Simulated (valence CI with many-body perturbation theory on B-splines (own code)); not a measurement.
# Energy levels of Rf⁹⁰⁺

Level of theory: configuration interaction combined with many-body perturbation theory (CI+MBPT): four valence electrons over a frozen Dirac-Fock core [Ne], radial functions for each j: 11 s, 11 p, 10 d, 8 f, 5 g, 2 h, with the one-electron correlation potential Σ1 (screened to all orders), the two-electron term Σ2, the three-electron term Σ3, Breit, model QED; selected single and double excitations, second order for the rest, scaled by the run's own slope (own B-spline code, finite nucleus).

The last digits are not significant, and no measured levels were compared; by estimate large intervals hold to a few tenths of a per cent, small ones and those within an open d or f shell to about a per cent. Among the levels kept, up to 670 cm⁻¹ of a level comes from second order outside the variational space, and about a tenth of that is noise between levels of different J, which matters for small intervals.

Levels 91 to 135 of 171, with energies above the lowest level, (3s^2 3p1/2^2) J=0. "Leading %" is the weight of the configuration and term that name the level; weights of strongly mixed levels are sums over their largest components and can fall short. In the jj column 3d3/2^4 stands for four electrons in 3d with j = 3/2. Lifetimes count E1, E2, E3, M1 and M2 decay at the calculated energies, and are blank where another channel may lead or the interval is too uncertain; long ones can be off by a factor of two.

| No. | Configuration | Term | J | E (eV) | Leading % | Leading jj | Lifetime | g |
| --- | --- | --- | --- | --- | --- | --- | --- | --- |
| 91 | 3s3p3d² | ³D° | 1 | 5369.6 | 47 | 3s 3p1/2 3d3/2 3d5/2 (96 %) | 241 fs | 0.988 |
| 92 | 3p³3d | ³P° | 1 | 5372.4 | 19 | 3p1/2^2 3p3/2 3d5/2 (66 %) | 124 fs | 1.132 |
| 93 | 3s3p3d² | ³P° | 0 | 5374.7 | 49 | 3s 3p1/2 3d3/2 3d5/2 (98 %) | 254 fs |  |
| 94 | 3s3p3d² | ³P° | 2 | 5393.4 | 23 | 3s 3p1/2 3d3/2 3d5/2 (100 %) | 15.3 fs | 1.304 |
| 95 | 3s3p3d² | ⁵D° | 3 | 5393.6 | 12 | 3s 3p1/2 3d3/2 3d5/2 (81 %) | 12.9 fs | 1.178 |
| 96 | 3s3p3d² | ³F° | 4 | 5404.0 | 31 | 3s 3p1/2 3d3/2 3d5/2 (83 %) | 9.79 fs | 1.201 |
| 97 | 3s3p3d² | ³F° | 2 | 5421.5 | 12 | 3s 3p1/2 3d3/2 3d5/2 (83 %) | 9.10 fs | 1.163 |
| 98 | 3s3p3d² | ³G° | 3 | 5422.2 | 22 | 3s 3p1/2 3d3/2 3d5/2 (82 %) | 10.2 fs | 1.036 |
| 99 | 3s3p3d² | ¹P° | 1 | 5441.0 | 13 | 3s 3p1/2 3d3/2 3d5/2 (71 %) | 8.16 fs | 1.096 |
| 100 | 3s²3d² | ³F | 4 | 5463.3 | 76 | 3s^2 3d5/2^2 (98 %) | 252 fs | 1.167 |
| 101 | 3s²3d² | ¹D | 2 | 5479.7 | 47 | 3s^2 3d5/2^2 (98 %) | 229 fs | 1.179 |
| 102 | 3s²3d² | ¹S | 0 | 5520.6 | 62 | 3s^2 3d5/2^2 (98 %) | 202 fs |  |
| 103 | 3p²3d² | ³F | 3 | 5672.9 | 34 | 3p1/2^2 3d3/2 3d5/2 (99 %) | 498 fs | 1.056 |
| 104 | 3p²3d² | ³P | 2 | 5690.1 | 23 | 3p1/2^2 3d3/2 3d5/2 (99 %) | 472 fs | 1.144 |
| 105 | 3p²3d² | ¹G | 4 | 5694.9 | 27 | 3p1/2^2 3d3/2 3d5/2 (99 %) | 469 fs | 1.028 |
| 106 | 3p²3d² | ³P | 1 | 5700.1 | 38 | 3p1/2^2 3d3/2 3d5/2 (99 %) | 449 fs | 1.480 |
| 107 | 3s3p3d² | ⁵D° | 4 | 5721.7 | 35 | 3s 3p1/2 3d5/2^2 (100 %) | 243 fs | 1.287 |
| 108 | 3s3p3d² | ³D° | 2 | 5745.1 | 25 | 3s 3p1/2 3d5/2^2 (100 %) | 237 fs | 1.340 |
| 109 | 3s3p3d² | ³G° | 5 | 5748.0 | 41 | 3s 3p1/2 3d5/2^2 (100 %) | 295 fs | 1.191 |
| 110 | 3s3p3d² | ³D° | 3 | 5770.0 | 31 | 3s 3p1/2 3d5/2^2 (100 %) | 252 fs | 1.206 |
| 111 | 3s3p3d² | ³G° | 4 | 5774.2 | 29 | 3s 3p1/2 3d5/2^2 (99 %) | 251 fs | 1.050 |
| 112 | 3s3p3d² | ³D° | 3 | 5777.0 | 37 | 3s 3p1/2 3d5/2^2 (98 %) | 172 fs | 1.140 |
| 113 | 3s3p3d² | ³F° | 2 | 5784.9 | 27 | 3s 3p1/2 3d5/2^2 (99 %) | 192 fs | 1.037 |
| 114 | 3s3p3d² | ³D° | 1 | 5786.5 | 30 | 3s 3p1/2 3d5/2^2 (99 %) | 185 fs | 1.149 |
| 115 | 3s3p3d² | ³P° | 0 | 5789.9 | 75 | 3s 3p1/2 3d5/2^2 (100 %) | 215 fs |  |
| 116 | 3s3p3d² | ³P° | 1 | 5817.7 | 47 | 3s 3p1/2 3d5/2^2 (99 %) | 183 fs | 1.278 |
| 117 | 3p²3d² | ³F | 4 | 6092.6 | 34 | 3p1/2^2 3d5/2^2 (99 %) | 282 fs | 1.168 |
| 118 | 3p²3d² | ³P | 2 | 6109.2 | 23 | 3p1/2^2 3d5/2^2 (99 %) | 250 fs | 1.179 |
| 119 | 3p²3d² | ³P | 0 | 6149.7 | 62 | 3p1/2^2 3d5/2^2 (99 %) | 212 fs |  |
| 120 | 3s3p³ | ³P° | 2 | 6253.6 | 50 | 3s 3p3/2^3 (99 %) | 16.7 fs | 1.456 |
| 121 | 3s3p³ | ¹P° | 1 | 6309.1 | 34 | 3s 3p3/2^3 (99 %) | 7.00 fs | 1.152 |
| 122 | 3p⁴ | ¹D | 2 | 6558.3 | 19 | 3s 3p3/2^2 3d3/2 (71 %) | 16.7 fs | 1.287 |
| 123 | 3s3p²3d | ⁵P | 1 | 6571.8 | 33 | 3s 3p3/2^2 3d3/2 (72 %) | 17.1 fs | 1.782 |
| 124 | 3s3p²3d | ³F | 3 | 6584.2 | 25 | 3s 3p3/2^2 3d3/2 (99 %) | 15.3 fs | 1.248 |
| 125 | 3p⁴ | ³P | 1 | 6590.4 | 50 | 3p1/2 3p3/2^3 (50 %) | 6.94 fs | 1.383 |
| 126 | 3s3p²3d | ³F | 4 | 6591.5 | 43 | 3s 3p3/2^2 3d3/2 (100 %) | 15.5 fs | 1.189 |
| 127 | 3p⁴ | ¹D | 2 | 6597.6 | 26 | 3s 3p3/2^2 3d3/2 (60 %) | 9.57 fs | 1.159 |
| 128 | 3s3p²3d | ³D | 1 | 6635.0 | 61 | 3s 3p3/2^2 3d3/2 (95 %) | 9.05 fs | 0.606 |
| 129 | 3s3p²3d | ³F | 3 | 6654.6 | 32 | 3s 3p3/2^2 3d3/2 (99 %) | 6.15 fs | 0.982 |
| 130 | 3s3p²3d | ³D | 2 | 6654.8 | 47 | 3s 3p3/2^2 3d3/2 (97 %) | 8.56 fs | 1.084 |
| 131 | 3s3p²3d | ³P | 0 | 6658.0 | 79 | 3s 3p3/2^2 3d3/2 (98 %) | 5.93 fs |  |
| 132 | 3s3p²3d | ³D | 1 | 6674.2 | 36 | 3s 3p3/2^2 3d3/2 (82 %) | 4.93 fs | 1.053 |
| 133 | 3s3p²3d | ³F | 2 | 6682.7 | 24 | 3s 3p3/2^2 3d3/2 (71 %) | 4.29 fs | 1.041 |
| 134 | 3p³3d | ³F° | 2 | 6876.8 | 36 | 3p1/2 3p3/2^2 3d3/2 (78 %) | 13.9 fs | 1.006 |
| 135 | 3p³3d | ⁵D° | 1 | 6885.6 | 38 | 3p1/2 3p3/2^2 3d3/2 (87 %) | 11.9 fs | 1.017 |

Where two levels of one J and parity lie close, their mixing, g and order are uncertain.

Timing: the calculation behind this took 1.9 min of wall time on one thread of Arm Neoverse V2. The host was shared, so the time is rough.
